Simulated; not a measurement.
All-electron atom: Mt in [Rn] 5f14 6d7 7s2 (a chosen configuration; the ground configuration is not known). Calculated with a radial shooting solver on a logarithmic mesh with Libxc functionals: Dirac Kohn-Sham, BP86, spin-unpolarised, spherical densities, point nucleus; open shells fill j = l - 1/2 first.

Normalised radial functions P(r) = r R(r) (large component), r in bohr:

r           6p1/2
0.002579   0.0770
0.003524   0.0987
0.004814   0.1265
0.006577   0.1603
0.008985   0.1978
0.01227    0.2315
0.01677    0.2452
0.02291    0.2126
0.03155    0.1013
0.0431    -0.0857
0.05888   -0.2789
0.08044   -0.3164
0.1099    -0.0599
0.1501     0.3453
0.2051     0.4081
0.2802    -0.1299
0.3828    -0.6407
0.523     -0.2667
0.7145     0.6931
0.9761     1.1644
1.344      0.8541
1.836      0.3566
2.509      0.0850
3.427      0.0105
4.682      0.0006
6.397      0.0000
8.739      0.0000

6p1/2: eigenvalue -76.948 eV, 4 radial nodes at r = 0.0378, 0.115, 0.264, 0.573 bohr, <r> = 1.08 bohr, 90 % of the charge inside 1.54 bohr.

Timing: the run behind this took 0.22 s of wall time on one thread of Arm Neoverse V2. The host was shared, so the time is rough.
